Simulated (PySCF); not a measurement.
Dipole response of Ra⁺ (radium, charge +1)

[Rn] 6d1, 2D determinant (an excited configuration). Calculation: PySCF 2.14, in aug-cc-pVTZ-X2C (10s9p7d4f, 100 functions); scalar relativity by spin-free X2C-1e. Coupled (time-dependent) response in atomic units; α is the mean over directions.

```tsv
method	mean α (bohr³)	α xx, yy, zz	C₆ (like pair)	S(−4)
PBE	99.64	132.3, 132.3, 34.38	795.6	24120
```

S(−4) is the Cauchy moment in α(ω) = α(0) + S(−4) ω² + …

Spin-orbit coupling is absent.

α(iu) at PBE:

| u (hartree) | α(iu) (bohr³) |
| --- | --- |
| 0 | 99.64 |
| 0.0500 | 67.82 |
| 0.100 | 44.80 |
| 0.200 | 27.62 |
| 0.300 | 20.40 |
| 0.500 | 13.49 |
| 0.750 | 9.109 |
| 1.00 | 6.553 |
| 1.50 | 3.858 |
| 2.00 | 2.561 |
| 3.00 | 1.389 |
| 5.00 | 0.6011 |

A single London oscillator, α(iu) = α/(1 + u²/ω²), gives C₆ = (3/4) ω α². Matching the computed C₆ needs ω = 4 × 795.6 / (3 × 99.64²) = 0.107 hartree.

For an ion, C₆ is the dispersion term alone; charge-induced terms of lower order in 1/R come first.

The components differ because the open shell of this determinant is not spherical; for a pure term their mean is the scalar polarisability.

Spin-orbit coupling, absent here, splits the open shell strongly.
